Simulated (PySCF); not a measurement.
Work out the structure from these simulated measurements.

Formula: C10H12O.

| Property | Result |
| --- | --- |
| Dipole | 3.64 D [CAM-B3LYP/def2-SVPD] |
| 13C NMR | chemical shifts (computed TMS as zero) by class: 192.0 (1 C), 151.8 (1 C), 146.4 (1 C), 140.4 (1 C), 134.4 (1 C), 131.7 (1 C), 128.9 (1 C), 31.5 (1 C), 23.6 (1 C), 18.3 (1 C) ppm [GIAO B97-2/pcSseg-1] |
| UV, strongest line | among the 10 lowest singlet transitions: S4 at 6.26 eV (198 nm, f = 0.356) [TDDFT CAM-B3LYP/def2-SVPD] |
| Triplet | lowest triplet excitation (Tamm–Dancoff): 3.39 eV [TDA CAM-B3LYP/def2-SVPD] |
| NMR, other nuclei | isotropic shieldings of nuclei other than C and H, by class: -315 (1 O) ppm [GIAO B97-2/pcSseg-1] |
| 1H NMR | chemical shifts (computed TMS as zero) by class: 9.89 (1 H), 7.46 (1 H), 7.24 (1 H), 7.14 (1 H), 3.09 (2 H), 2.43 (3 H), 1.20 (3 H) ppm [GIAO B97-2/pcSseg-1] |
| Rotational structure | rotational constants A, B, C: 1.887, 0.817, 0.601 GHz [PBE0-D3(BJ)/def2-SVP] |
| Couplings | largest of the computed one-bond spin–spin couplings (means over like bonds): 13C–1H +174.2, 13C–1H +167.4, 13C–1H +163.3, 13C–1H +162.5, 13C–1H +135.2 (×2), 13C–1H +134.6 (×3), 13C–1H +133.6 (×3) Hz [B3LYP/pcJ-1, spin–dipole term left out] |
| Polarisability | 123.4 au [CAM-B3LYP/def2-SVPD] |
| UV, first state | lowest singlet excitation: 3.90 eV (318 nm, f = 0.000) [TDDFT CAM-B3LYP/def2-SVPD] |

Gas-phase values; electronic properties from PySCF, density fitting. Levels stand in brackets. Geometry: PBE0-D3(BJ)/def2-SVP, one conformer, isolated molecule. NMR classes are plain means over equivalent atoms (diastereotopic ones count apart unless rotation or inversion swaps them), as if these changed places fast.

Problem. Propose a structure and show how it fits.

Solution. Numbering: `[CH3:1][CH2:2][c:3]1[cH:4][c:5]([CH3:6])[cH:7][cH:8][c:9]1[CH:10]=[O:11]`. Its formula, C10H12O, gives 5 degrees of unsaturation: 1 ring and 4 π bonds in the structure found (Kekulé form). 10 carbons fall into 10 classes; from least to most shielded: aldehyde carbon [C10] (192.0 ppm), substituted aromatic carbon [C3] (151.8 ppm), substituted aromatic carbon [C5] (146.4 ppm), aromatic CH carbon [C8] (140.4 ppm), aromatic CH carbon [C4] (134.4 ppm), substituted aromatic carbon [C9] (131.7 ppm), aromatic CH carbon [C7] (128.9 ppm), benzylic-type carbon [C2] (31.5 ppm), benzylic-type carbon [C6] (23.6 ppm), methyl carbon [C1] (18.3 ppm). Hydrogen classes from least to most shielded: 1 H on an aldehyde carbon, C10 (9.89 ppm), 1 H on an aromatic CH carbon, C8 (7.46 ppm), 1 H on an aromatic CH carbon, C7 (7.24 ppm), 1 H on an aromatic CH carbon, C4 (7.14 ppm), 2 H on a benzylic-type carbon, C2 (3.09 ppm, a mean of values up to 1.7 ppm apart in this geometry), 3 H on a benzylic-type carbon, C6 (2.43 ppm, a mean of values up to 0.5 ppm apart in this geometry), 3 H on a methyl carbon, C1 (1.20 ppm, a mean of values up to 0.8 ppm apart in this geometry). The other shieldings belong to: -315 ppm, aldehyde oxygen [O11]. The couplings run between: +174.2 Hz, aldehyde carbon [C10] and its hydrogen; +167.4 Hz, aromatic CH carbon [C7] and its hydrogen; +163.3 Hz, aromatic CH carbon [C8] and its hydrogen; +162.5 Hz, aromatic CH carbon [C4] and its hydrogen; +135.2 Hz, benzylic-type carbon [C2] and its hydrogen (with 1 like pair); +134.6 Hz, methyl carbon [C1] and its hydrogen (with 2 like pairs); +133.6 Hz, benzylic-type carbon [C6] and its hydrogen (with 2 like pairs). S1 is mainly HOMO−2→LUMO (weight 0.78); the largest Löwdin shares of the orbital it empties are 0.54 on the aldehyde oxygen, 0.14 on the aldehyde carbon, 0.08 on a substituted aromatic carbon and 0.08 on the formyl hydrogen, of the orbital it fills 0.19 on the aldehyde carbon, 0.19 on the aldehyde oxygen, 0.14 on a substituted aromatic carbon and 0.11 on a substituted aromatic carbon. The optimised geometry has point group C1 and is an asymmetric top. Structure: `CCc1cc(C)ccc1C=O`. Computed isomers that give other values at the same levels: `COc1c(C)ccc2c1CC2` (rotational constant A: 1.493 GHz; this holds for the one conformer computed); `C=C(c1ccccc1)[C@H](C)O` (rotational constant A: 2.374 GHz; this holds for the one conformer computed); `CC(C)C(=O)c1ccccc1` (rotational constant A: 2.448 GHz; this holds for the one conformer computed). The assignments are read from this structure; whether some other isomer fits the data as well wasn't checked.

Conformer computed: `[CH3:1][CH2:2][c:3]1[cH:4][c:5]([CH3:6])[cH:7][cH:8][c:9]1[CH:10]=[O:11]`: C1–C2–C3–C4 97°, C8–C9–C10–O11 -177°.

Wall-clock times with 23 atoms in the input: B97-2/pcSseg-1 NMR shielding, 25 s on 2 threads; TDDFT CAM-B3LYP/def2-SVPD, 63 s on 2 threads; B3LYP/pcJ-1 indirect spin-spin coupling, 72 s on 2 threads; PBE0-D3(BJ)/def2-SVP geometry optimisation (4 runs), 86 s to 3.8 min each on 1 to 2 threads. They ran on AMD EPYC 9R45 or Intel Xeon Platinum 8488C (where recorded). This isn't a like-for-like benchmark. Some hosts were shared, so the times are rough.
